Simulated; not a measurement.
Nudged elastic band run: C$_{3}$H$_{7}$BS

Input file:

```yaml
crystal:
  periodic: [false, false, false]
  atoms:
    - { symbol: B, position_ang: [-1.598706, -0.009245, 0.107696] }
    - { symbol: C, position_ang: [-0.363944, 0.58236, 0.882295] }
    - { symbol: C, position_ang: [0.887263, -0.14528, 0.358905] }
    - { symbol: C, position_ang: [0.708552, -0.421077, -1.132648] }
    - { symbol: S, position_ang: [-1.092346, -0.841617, -1.385381] }
    - { symbol: H, position_ang: [-2.745597, 0.065645, 0.398924] }
    - { symbol: H, position_ang: [-0.307355, 1.657067, 0.652466] }
    - { symbol: H, position_ang: [-0.452913, 0.522363, 1.970038] }
    - { symbol: H, position_ang: [0.990675, -1.098215, 0.883906] }
    - { symbol: H, position_ang: [1.806695, 0.420406, 0.533013] }
    - { symbol: H, position_ang: [0.925327, 0.458413, -1.739993] }
    - { symbol: H, position_ang: [1.31935, -1.245919, -1.495021] }
basis:
  gaussian: { orbitals: def2-mTZVP }
hamiltonian:
  xc: b3lyp
  dispersion: d4
neb:
  order_check: false
  images: 9
  f_tol: 0.05
  max_iterations: 36
  final_atoms:
    - { symbol: B, position_ang: [-1.48169264, -0.08567624, -0.0150619] }
    - { symbol: C, position_ang: [-0.23169267, 0.57739723, 0.76771229] }
    - { symbol: C, position_ang: [1.06980053, -0.08441686, 0.28934701] }
    - { symbol: C, position_ang: [0.94809404, -0.3751686, -1.1626983] }
    - { symbol: S, position_ang: [-0.54663683, -0.42367638, -1.82259241] }
    - { symbol: H, position_ang: [-2.43549965, 0.6032758, -0.25224749] }
    - { symbol: H, position_ang: [-0.16538565, 1.65334266, 0.57353969] }
    - { symbol: H, position_ang: [-0.33527334, 0.46102168, 1.84976264] }
    - { symbol: H, position_ang: [1.21642178, -1.05941239, 0.78371018] }
    - { symbol: H, position_ang: [1.9855625, 0.48287744, 0.48815117] }
    - { symbol: H, position_ang: [-1.7665397, -1.21643669, 0.30937742] }
    - { symbol: H, position_ang: [1.81984262, -0.58822664, -1.7748003] }
  initial_path:
    images:
      - { positions_ang: [[-1.598706, -0.009245, 0.107696], [-0.363944, 0.58236, 0.882295], [0.887263, -0.14528, 0.358905], [0.708552, -0.421077, -1.132648], [-1.092346, -0.841617, -1.385381], [-2.745597, 0.065645, 0.398924], [-0.307355, 1.657067, 0.652466], [-0.452913, 0.522363, 1.970038], [0.990675, -1.098215, 0.883906], [1.806695, 0.420406, 0.533013], [0.925327, 0.458413, -1.739993], [1.31935, -1.245919, -1.495021]] }
      - { positions_ang: [[-1.570125, -0.01169321, 0.08741834], [-0.3569272, 0.56445363, 0.89325835], [0.89651909, -0.12442609, 0.3492393], [0.73104532, -0.39098499, -1.13917376], [-1.0487097, -0.8879588, -1.38963941], [-2.65487999, 0.22577759, 0.25750941], [-0.30117637, 1.64716708, 0.7167792], [-0.44849191, 0.4411019, 1.96861034], [1.03809426, -1.07822307, 0.87783059], [1.80631244, 0.46950885, 0.52891062], [0.61757216, 0.27330537, -1.60930523], [1.3677679, -1.18312725, -1.50723775]] }
      - { positions_ang: [[-1.54154401, -0.01414141, 0.06714068], [-0.3499104, 0.54654726, 0.90422169], [0.90577518, -0.10357218, 0.33957361], [0.75353864, -0.36089299, -1.14569952], [-1.0050734, -0.9343006, -1.39389782], [-2.56416298, 0.38591017, 0.11609482], [-0.29499773, 1.63726716, 0.7810924], [-0.44407081, 0.35984081, 1.96718269], [1.08551353, -1.05823114, 0.87175518], [1.80592988, 0.5186117, 0.52480823], [0.30981731, 0.08819773, -1.47861746], [1.4161858, -1.1203355, -1.5194545]] }
      - { positions_ang: [[-1.51296301, -0.01658962, 0.04686302], [-0.3428936, 0.52864089, 0.91518504], [0.91503128, -0.08271828, 0.32990791], [0.77603196, -0.33080098, -1.15222528], [-0.9614371, -0.9806424, -1.39815624], [-2.47344597, 0.54604276, -0.02531977], [-0.2888191, 1.62736724, 0.8454056], [-0.43964972, 0.27857971, 1.96575503], [1.13293279, -1.03823922, 0.86567977], [1.80554732, 0.56771455, 0.52070585], [0.00206247, -0.0969099, -1.3479297], [1.46460369, -1.05754374, -1.53167125]] }
      - { positions_ang: [[-1.48438202, -0.01903782, 0.02658536], [-0.3358768, 0.51073452, 0.92614839], [0.92428737, -0.06186437, 0.32024222], [0.79852528, -0.30070898, -1.15875104], [-0.9178008, -1.0269842, -1.40241465], [-2.38272896, 0.70617534, -0.16673436], [-0.28264047, 1.61746731, 0.9097188], [-0.43522863, 0.19731862, 1.96432737], [1.18035205, -1.01824729, 0.85960436], [1.80516476, 0.6168174, 0.51660347], [-0.30569238, -0.28201754, -1.21724193], [1.51302159, -0.99475199, -1.543888]] }
      - { positions_ang: [[-1.45580102, -0.02148603, 0.0063077], [-0.32886, 0.49282815, 0.93711174], [0.93354346, -0.04101046, 0.31057652], [0.8210186, -0.27061697, -1.1652768], [-0.8741645, -1.073326, -1.40667306], [-2.29201195, 0.86630793, -0.30814895], [-0.27646183, 1.60756739, 0.97403201], [-0.43080753, 0.11605752, 1.96289971], [1.22777131, -0.99825536, 0.85352894], [1.8047822, 0.66592025, 0.51250109], [-0.61344722, -0.46712517, -1.08655416], [1.56143949, -0.93196024, -1.55610474]] }
      - { positions_ang: [[-1.46097935, -0.03432407, 0.00203378], [-0.30942654, 0.50974196, 0.90323185], [0.96079488, -0.04969174, 0.30633062], [0.84643369, -0.2915273, -1.1647611], [-0.80865896, -0.94339608, -1.48985693], [-2.32070949, 0.8137015, -0.29696866], [-0.2542466, 1.61672245, 0.89393354], [-0.41170069, 0.18505035, 1.9402723], [1.22550141, -1.01048677, 0.83956519], [1.84093826, 0.62931169, 0.5076311], [-0.84406572, -0.61698747, -0.80736784], [1.61312012, -0.86321352, -1.59984386]] }
      - { positions_ang: [[-1.46615767, -0.04716211, -0.00224014], [-0.28999307, 0.52665578, 0.86935196], [0.98804629, -0.05837302, 0.30208472], [0.87184878, -0.31243762, -1.1642454], [-0.74315343, -0.81346616, -1.5730408], [-2.34940703, 0.76109508, -0.28578837], [-0.23203136, 1.6258775, 0.81383508], [-0.39259386, 0.25404318, 1.91764489], [1.2232315, -1.02271817, 0.82560144], [1.87709432, 0.59270313, 0.50276112], [-1.07468421, -0.76684978, -0.52818153], [1.66480074, -0.7944668, -1.64358297]] }
      - { positions_ang: [[-1.471336, -0.06000015, -0.00651406], [-0.27055961, 0.54356959, 0.83547207], [1.01529771, -0.0670543, 0.29783882], [0.89726387, -0.33334795, -1.1637297], [-0.67764789, -0.68353623, -1.65622467], [-2.37810457, 0.70848865, -0.27460807], [-0.20981613, 1.63503255, 0.73373661], [-0.37348702, 0.32303601, 1.89501747], [1.22096159, -1.03494958, 0.81163769], [1.91325038, 0.55609456, 0.49789114], [-1.30530271, -0.91671208, -0.24899521], [1.71648137, -0.72572008, -1.68732208]] }
      - { positions_ang: [[-1.47651432, -0.0728382, -0.01078798], [-0.25112614, 0.56048341, 0.80159218], [1.04254912, -0.07573558, 0.29359292], [0.92267895, -0.35425828, -1.163214], [-0.61214236, -0.55360631, -1.73940854], [-2.40680211, 0.65588222, -0.26342778], [-0.18760089, 1.64418761, 0.65363815], [-0.35438018, 0.39202884, 1.87239006], [1.21869169, -1.04718098, 0.79767394], [1.94940644, 0.519486, 0.49302115], [-1.5359212, -1.06657439, 0.0301911], [1.768162, -0.65697336, -1.73106119]] }
      - { positions_ang: [[-1.48169264, -0.08567624, -0.0150619], [-0.23169267, 0.57739723, 0.76771229], [1.06980053, -0.08441686, 0.28934701], [0.94809404, -0.3751686, -1.1626983], [-0.54663683, -0.42367638, -1.82259241], [-2.43549965, 0.6032758, -0.25224749], [-0.16538565, 1.65334266, 0.57353969], [-0.33527334, 0.46102168, 1.84976264], [1.21642178, -1.05941239, 0.78371018], [1.9855625, 0.48287744, 0.48815117], [-1.7665397, -1.21643669, 0.30937742], [1.81984262, -0.58822664, -1.7748003]] }
```

Run as:

```bash
$ dft run input.yaml --threads 2 --pin off --max-ram 3072MiB --backend cpu --events-out ev --progress --plain --runs-dir out
```

Output, in part (warnings, iteration lines):

```
NEB end point (image 0): max|allowed force component| = 1.626e-2 eV/Å (the criterion of neb.relax_end_points is 1.000e-2)
NEB end point (image 10): max|allowed force component| = 1.627e-2 eV/Å (the criterion of neb.relax_end_points is 1.000e-2)
NEB iter   1: max|band force component| = 7.327e1 eV/Å  barrier→ = 25.8670 eV  barrier← = 24.2720 eV  Δτ_max = 0.2000 Å  (317 SCF iters)
NEB iter   2: max|band force component| = 2.418e1 eV/Å  barrier→ = 12.0764 eV  barrier← = 10.4813 eV  Δτ_max = 0.1968 Å  (294 SCF iters)
NEB iter   3: max|band force component| = 1.301e1 eV/Å  barrier→ = 9.2931 eV  barrier← = 7.6981 eV  Δτ_max = 0.1957 Å  (282 SCF iters)
NEB iter   4: max|band force component| = 5.623e0 eV/Å  barrier→ = 7.7848 eV  barrier← = 6.1897 eV  Δτ_max = 0.1981 Å  (279 SCF iters)
NEB iter   5: max|band force component| = 2.807e0 eV/Å  barrier→ = 7.4034 eV  barrier← = 5.8083 eV  Δτ_max = 0.2000 Å  (278 SCF iters)
NEB iter   6: max|band force component| = 1.589e0 eV/Å  barrier→ = 7.1632 eV  barrier← = 5.5682 eV  Δτ_max = 0.1952 Å  (289 SCF iters)
NEB iter   7: max|band force component| = 1.558e0 eV/Å  barrier→ = 6.8864 eV  barrier← = 5.2913 eV  Δτ_max = 0.1955 Å  (305 SCF iters)
NEB iter   8: max|band force component| = 2.288e0 eV/Å  barrier→ = 6.5579 eV  barrier← = 4.9629 eV  Δτ_max = 0.0991 Å  (307 SCF iters)
NEB iter   9: max|band force component| = 1.510e0 eV/Å  barrier→ = 6.3455 eV  barrier← = 4.7505 eV  Δτ_max = 0.0995 Å  (282 SCF iters)
NEB iter  10: max|band force component| = 1.583e0 eV/Å  barrier→ = 6.1404 eV  barrier← = 4.5454 eV  Δτ_max = 0.1045 Å  (283 SCF iters)
NEB iter  11: max|band force component| = 2.346e0 eV/Å  barrier→ = 5.7290 eV  barrier← = 4.1340 eV  Δτ_max = 0.0509 Å  (288 SCF iters)
NEB iter  12: max|band force component| = 2.980e0 eV/Å  barrier→ = 5.3976 eV  barrier← = 3.8026 eV  Δτ_max = 0.0505 Å  (284 SCF iters)
NEB iter  13: max|band force component| = 3.158e0 eV/Å  barrier→ = 5.0370 eV  barrier← = 3.4420 eV  Δτ_max = 0.1009 Å  (292 SCF iters)
NEB iter  14: max|band force component| = 2.738e0 eV/Å  barrier→ = 4.9195 eV  barrier← = 3.3245 eV  Δτ_max = 0.1005 Å  (292 SCF iters)
NEB iter  15: max|band force component| = 1.889e0 eV/Å  barrier→ = 5.0398 eV  barrier← = 3.4448 eV  Δτ_max = 0.1004 Å  (286 SCF iters)
NEB iter  16: max|band force component| = 1.608e0 eV/Å  barrier→ = 5.0368 eV  barrier← = 3.4417 eV  Δτ_max = 0.1010 Å  (287 SCF iters)
NEB iter  17: max|band force component| = 1.338e0 eV/Å  barrier→ = 4.9808 eV  barrier← = 3.3858 eV  Δτ_max = 0.0998 Å  (281 SCF iters)
NEB iter  18: max|band force component| = 1.490e0 eV/Å  barrier→ = 4.8265 eV  barrier← = 3.2315 eV  Δτ_max = 0.0499 Å  (273 SCF iters)
NEB iter  19: max|band force component| = 1.442e0 eV/Å  barrier→ = 4.7451 eV  barrier← = 3.1500 eV  Δτ_max = 0.0250 Å  (273 SCF iters)
NEB iter  20: max|band force component| = 1.616e0 eV/Å  barrier→ = 4.6781 eV  barrier← = 3.0830 eV  Δτ_max = 0.0499 Å  (269 SCF iters)
NEB iter  21: max|band force component| = 1.564e0 eV/Å  barrier→ = 4.5282 eV  barrier← = 2.9332 eV  Δτ_max = 0.0989 Å  (285 SCF iters)
NEB iter  22: max|band force component| = 1.134e0 eV/Å  barrier→ = 4.2684 eV  barrier← = 2.6734 eV  Δτ_max = 0.0987 Å  (278 SCF iters)
NEB iter  23: max|band force component| = 1.570e0 eV/Å  barrier→ = 4.6211 eV  barrier← = 3.0260 eV  Δτ_max = 0.0503 Å  (276 SCF iters)
NEB iter  24: max|band force component| = 1.481e0 eV/Å  barrier→ = 4.7328 eV  barrier← = 3.1377 eV  Δτ_max = 0.0250 Å  (279 SCF iters)
NEB iter  25: max|band force component| = 1.398e0 eV/Å  barrier→ = 4.7639 eV  barrier← = 3.1689 eV  Δτ_max = 0.0250 Å  (266 SCF iters)
NEB iter  26: max|band force component| = 1.337e0 eV/Å  barrier→ = 4.7925 eV  barrier← = 3.1974 eV  Δτ_max = 0.0501 Å  (272 SCF iters)
NEB iter  27: max|band force component| = 1.236e0 eV/Å  barrier→ = 4.8237 eV  barrier← = 3.2286 eV  Δτ_max = 0.1003 Å  (275 SCF iters)
NEB iter  28: max|band force component| = 1.126e0 eV/Å  barrier→ = 4.8476 eV  barrier← = 3.2526 eV  Δτ_max = 0.1000 Å  (283 SCF iters)
NEB iter  29: max|band force component| = 1.887e0 eV/Å  barrier→ = 4.8232 eV  barrier← = 3.2282 eV  Δτ_max = 0.0501 Å  (283 SCF iters)
NEB iter  30: max|band force component| = 1.541e0 eV/Å  barrier→ = 4.7620 eV  barrier← = 3.1670 eV  Δτ_max = 0.0500 Å  (280 SCF iters)
NEB iter  31: max|band force component| = 6.208e-1 eV/Å  barrier→ = 4.6596 eV  barrier← = 3.0646 eV  Δτ_max = 0.1000 Å  (280 SCF iters)
NEB iter  32: max|band force component| = 5.778e-1 eV/Å  barrier→ = 4.5379 eV  barrier← = 2.9429 eV  Δτ_max = 0.1000 Å  (285 SCF iters)
NEB iter  33: max|band force component| = 7.899e-1 eV/Å  barrier→ = 4.4226 eV  barrier← = 2.8276 eV  Δτ_max = 0.0500 Å  (269 SCF iters)
NEB iter  34: max|band force component| = 7.422e-1 eV/Å  barrier→ = 4.3684 eV  barrier← = 2.7734 eV  Δτ_max = 0.1003 Å  (282 SCF iters)
NEB iter  35: max|band force component| = 5.927e-1 eV/Å  barrier→ = 4.2698 eV  barrier← = 2.6748 eV  CI = image 2  Δτ_max = 0.2000 Å  (280 SCF iters)
NEB iter  36: max|band force component| = 1.050e0 eV/Å  barrier→ = 4.5215 eV  barrier← = 2.9265 eV  CI = image 2  Δτ_max = 0.0997 Å  (280 SCF iters)
Error: NEB band did not converge after 36 iterations: max|band force component| = 1.05e0 eV/Å (threshold 5.0e-2); raise `neb.max_iterations` in a new run, which can start from the last band evaluated (`neb.initial_path`, with `crystal.atoms` and `neb.final_atoms` set to its first and last images), …
```

It did not converge within its limit. The band didn't meet its force threshold, so its energies are provisional: the largest band force was still 1.05 eV/Å, and over the last iterations the top moved between 4.27 and 4.52 eV. The orbitals stay closed-shell, which can raise the energy where a bond breaks towards radicals; this wasn't checked here.

Final band (atoms are numbered from 1 in the order of the input):

```
image  path coordinate (Å)  energy (eV)  C4–H11 (Å)  B1–H11 (Å)
    0                 0.00         0.00        1.09        3.16
    1                 1.07         2.07        1.26        2.59
    2                 2.14         4.52        2.23        2.50
    3                 3.39         3.06        2.65        1.39
    4                 4.63         1.67        3.45        1.20
    5                 5.87         1.68        3.69        1.20
    6                 7.11         2.25        3.79        1.18
    7                 8.37         2.35        3.40        1.19
    8                 9.63         2.23        3.19        1.19
    9                10.90         2.02        3.15        1.19
   10                12.16         1.60        3.20        1.21
```

Time of the run: 21 min on 2 threads of Arm Neoverse V1, on a shared host, peak memory 0.27 GiB.
